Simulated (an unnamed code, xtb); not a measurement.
Two structures of C2H6Sn2

We compare a, a singlet given by its coordinates, with b, a singlet given by its coordinates. Both are isolated molecules in the gas phase, relaxed with B3LYP-D3(BJ)/def2-SVP.

a (Å):

```xyz
10

C     0.1910   -1.3770   -1.9129
C     1.1018   -0.6227   -0.9493
Sn    2.0108   -1.9495    0.5896
Sn    3.5583   -2.4358    2.6760
H     0.7339   -2.1592   -2.4680
H    -0.2446   -0.6916   -2.6607
H    -0.6502   -1.8634   -1.3923
H     1.9483   -0.1464   -1.4671
H     0.5596    0.1545   -0.3896
H     3.2058   -0.7675    1.6396
```

Close contacts (Å): C1–C2 1.53, C2–Sn3 2.23, Sn3–Sn4 2.64, C1–H5 1.10, C1–H6 1.10, C1–H7 1.10, C2–H8 1.10, C2–H9 1.10, Sn3–H10 1.98, Sn4–H10 2.00.

b (Å):

```
atom   x (Å)    y (Å)    z (Å)
   C  0.9560  -1.3365  -2.0710
   C  0.8393  -1.5741  -0.5702
  Sn  0.7098   0.2122   0.7849
  Sn  2.7199  -1.9486   0.5991
   H  1.2182  -2.2566  -2.6252
   H  1.7348  -0.5915  -2.3140
   H  0.0146  -0.9623  -2.5139
   H  0.0662  -2.3154  -0.3138
   H  1.5081  -1.1758   2.0324
   H  2.7242   0.0844   0.5349
```

Close contacts (Å): C1–C2 1.52, C2–Sn3 2.25, C2–Sn4 2.25, Sn3–Sn4 2.96, C1–H5 1.11, C1–H6 1.10, C1–H7 1.11, C2–H8 1.10, Sn3–H9 2.03, Sn3–H10 2.03, Sn4–H9 2.03, Sn4–H10 2.03.

Question: Estimate E(b) − E(a) at the level CCSD(T)/def2-SVP + ΔMP2/def2-TZVPP.

Answer: Calculated at CCSD(T)/def2-SVP + ΔMP2/def2-TZVPP: E(b) − E(a) = +2.4 kcal/mol, so structure a lies lower.

Level by level:

```csv
level,geometry,E(b) − E(a) (kcal/mol),departure from the last row (kcal/mol),"job, with rough time for the two"
B3LYP-D3(BJ)/def2-SVP,B3LYP-D3(BJ)/def2-SVP,+1.2,−1.3,"optimisation, 1.8 min"
HF/def2-SVP,B3LYP-D3(BJ)/def2-SVP,+2.5,0.0,part of the CCSD(T) run
MP2/def2-SVP,B3LYP-D3(BJ)/def2-SVP,+5.3,+2.8,part of the CCSD(T) run
CCSD(T)/def2-SVP,B3LYP-D3(BJ)/def2-SVP,+5.7,+3.3,single point
CCSD(T)/def2-SVP + ΔMP2/def2-TZVPP,B3LYP-D3(BJ)/def2-SVP,+2.4,,"single point, 73 s"
```

The levels shown agree on the order. The largest departure from CCSD(T)/def2-SVP + ΔMP2/def2-TZVPP is that of CCSD(T)/def2-SVP, 3.3 kcal/mol. Levels run at GFN2-xTB geometries aren't shown. The last row adds to CCSD(T) the change of the MP2 difference between the two basis sets, here −3.3 kcal/mol, a large step that makes the value less sure.

With harmonic frequencies from B3LYP-D3(BJ)/def2-SVP (ideal gas, rigid rotor, one conformer each, 298.15 K, 1 atm): on the last row, ΔE + ΔZPE = −0.1 kcal/mol. A mode under 50 cm⁻¹ makes harmonic enthalpies and free energies unreliable, so none is given.

The correlated steps freeze 10 core orbitals; the filled d shell of Sn is correlated, in a basis made for valence electrons. Atoms past krypton carry core potentials in the def2 sets and no spin–orbit term is included. Codes used: unnamed code; the last row on 2 threads of Intel(R) Xeon(R) Processor @ 2.70GHz on a shared host.

Timing: 14 timed runs behind this (inputs of 10 atoms), on 2 threads of Intel Xeon at 2.7 GHz. The machines were shared, so the times are rough. The unnamed code was a development build.
